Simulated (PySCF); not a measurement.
**Finite-field polarisability of Kr⁺ (krypton, charge +1)**

[Ar] 3d10 4s2 4p5, 2P determinant. All numbers are calculated (PySCF 2.14, the spin-free X2C one-electron Hamiltonian (Gaussian nucleus), in ANO-RCC-VTZP). Frozen: [Ar] 3d10. Energy changes in a uniform field (μhartree):

```tsv
axis	F (au)	HF	MP2	CCSD	CCSD(T)
x	0.0047	-101.121	-100.739	-100.556	-100.501
x	0.0094	-404.493	-402.963	-402.231	-402.014
y	0.0046	-99.363	-99.377	-99.278	-99.291
y	0.0092	-397.466	-397.525	-397.127	-397.180
```

By symmetry the remaining axis equals y.

Task: Derive α along x at CCSD(T) from the two fields.

Result: With ΔE = −αF²/2 − γF⁴/24, α = −(16 ΔE(F) − ΔE(2F))/(6F²) = 9.099 bohr³.

Task: And the mean polarisability at each level?

Result: The components xx, yy, zz at CCSD(T) are 9.099, 9.385, 9.385, the third axis being equal by symmetry to one of the two computed. Means: HF 9.313, MP2 9.302, CCSD 9.290, CCSD(T) 9.290 bohr³.

The basis has no added diffuse functions, which lowers α.
